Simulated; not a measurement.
Isolated molecules relaxed with PBE0-D4/def2-TZVP; ΔE leaves out vibrations. CBS: MP2 limit from def2 TZ/QZ plus the TZ coupled-cluster correction, frozen cores. This one scheme is used for every species. DFT in def2-TZVPP. Each species was taken in one conformer, which may not be the lowest.

Reaction (ligand exchange at a B–O bond): `BOC(O)O` + `[OH][AlH][OH]` → `B[O][AlH][OH]` + `OC(O)O`

```csv
level,ΔE (eV)
r2SCAN-D4,-0.05
SCS-MP2/def2-TZVPP,-0.05
```

What does CCSD(T)/CBS give? (An estimate is asked.)

The calculation gave: -0.04 eV. The listed levels differ from it by -0.01, -0.01 eV.

Largest T1 diagnostic among the species: 0.014.

In def2-TZVPP, CCSD(T) changes the Hartree–Fock value by +0.13 eV (the triples alone add +0.02 eV) and MP2 changes it by +0.14 eV. From PBE to PBE0 (25 % exact exchange), in def2-TZVPP and without D4, ΔE moves by −0.04 eV.

CCSD(T)/CBS has its own doubt, a few kJ/mol and more with outer-core shells, so smaller differences from it don't rank the levels.

Wall times of runs on species here (6 to 10 atoms): PBE0-D4/def2-TZVPP single point (4 runs), 0.45 to 3.1 s each; PBE0-D4/def2-TZVP vibrational analysis (3 runs), 11 s to 2.4 min each. They ran on 2 to 4 threads of various Arm Neoverse and Intel Xeon processors. The hosts were shared with other jobs. The program was a development build.
